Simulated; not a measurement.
The numbers below are computed, except where a source is named.
All-electron atom: the sulfur ion S2+ in [Ne] 3s1.5 3p2.5 (fractional occupations, a model configuration).

Code: a radial shooting solver on a logarithmic mesh with Libxc functionals. Model: Dirac Kohn-Sham, PBE, spin-unpolarised, spherical densities, finite nucleus; open shells fill j = l - 1/2 first; Fermi nuclear charge, rms radius 3.2611 fm.

Energy parts (hartree):
| part | energy |
|---|---|
| total | -397.59004 |
| kinetic | 399.40920 |
| electron-nucleus | -935.64884 |
| Hartree | 163.39953 |
| exchange-correlation | -24.74994 |

Orbitals (lengths in bohr, moments of r in powers of bohr; r(90%) holds 90 % of the orbital's charge):
orbital  occ.  eigenvalue (hartree)      <r^4>  r(90%)
1s1/2       2             -89.40229  0.0004123   0.173
2s1/2       2              -8.74691     0.1345   0.750
2p1/2       2              -6.75164     0.1265   0.733
2p3/2       4              -6.70509     0.1288   0.737
3s1/2     1.5              -1.45833      12.88    2.35
3p1/2       2              -1.04064      21.65    2.68
3p3/2     0.5              -1.03636      21.91    2.69
3d3/2       0              -0.48766      87.03    3.81
3d5/2       0              -0.48749      87.15    3.81
4s1/2       0              -0.43332      438.0    5.65

The highest occupied level is 3p3/2 at -28.201 eV. The electron density at the nucleus is 2945 e/bohr^3.

Run time: the run behind this took 0.08 s on one thread (processor not recorded).
